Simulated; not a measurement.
Consider the formal exchange of groups at a B–Si bond: `[SiH3]B[SiH2][SiH3]` + `C=S` → `[SiH3][SiH2]BC=S` + SiH₄.

Calculated with an electronic-structure code (gas phase, PBE0-D4/def2-TZVP geometries, no zero-point term in ΔE). CBS: MP2 limit from def2 TZ/QZ plus the TZ coupled-cluster correction, frozen cores. This one scheme is used for every species. DFT in def2-TZVPP. B3LYP here is the variant with VWN-RPA as its local correlation; programs differ in this. Each species was taken in one conformer, which may not be the lowest. Close contacts that the SMILES don't draw, and that count in the energies: S···B 2.18 Å in `[SiH3][SiH2]BC=S`.

Task: Is it downhill or uphill in electronic energy at CCSD(T)/CBS, and by how much? (Estimate.)

Result: Computed: Downhill: ΔE = -0.56 eV.

Task: What do these levels give: PBE0-D4, ωB97M-V, B2PLYP, r2SCAN, B3LYP, MP2/def2-TZVPP, HF/def2-QZVPP, MP2/def2-QZVPP, SCS-MP2/def2-QZVPP, HF/CBS(def2), MP2/CBS(def2), CCSD/CBS(def2)? (Estimate.)

Result: Computed: PBE0-D4 -0.64, ωB97M-V -0.61, B2PLYP -0.60, r2SCAN -0.70, B3LYP -0.55, MP2/def2-TZVPP -0.70, HF/def2-QZVPP -0.28, MP2/def2-QZVPP -0.71, SCS-MP2/def2-QZVPP -0.59, HF/CBS(def2) -0.28, MP2/CBS(def2) -0.71, CCSD/CBS(def2) -0.47 eV.

Largest T1 diagnostic among the species: 0.020.

From PBE to PBE0 (25 % exact exchange), in def2-TZVPP and without D4, ΔE moves by +0.07 eV. The D4 term adds −0.04 eV with B3LYP and −0.02 eV with PBE0; it sums over pairs of atoms, weighted by their polarisabilities, and B3LYP, whose exchange is more repulsive, gets the larger term. In def2-TZVPP, CCSD(T) changes the Hartree–Fock value by −0.26 eV (the triples alone add −0.09 eV) and MP2 changes it by −0.42 eV.

Wall-clock times of runs on species here (4 to 13 atoms): PBE0-D4/def2-TZVPP single point (4 runs), 0.45 to 3.5 s each on 2 to 4 threads; wB97M-V/def2-TZVPP single point (4 runs), 2.2 to 15 s each on 2 to 4 threads; MP2/def2-QZVPP single point (2 runs), 24 to 25 s each on 4 threads; CCSD(T)/def2-TZVPP single point (4 runs), 1 s to 2.4 min each on 2 to 4 threads. They ran on Arm Neoverse V1 or Arm Neoverse V2 (where recorded). Some hosts were shared with other jobs. The program was a development build.
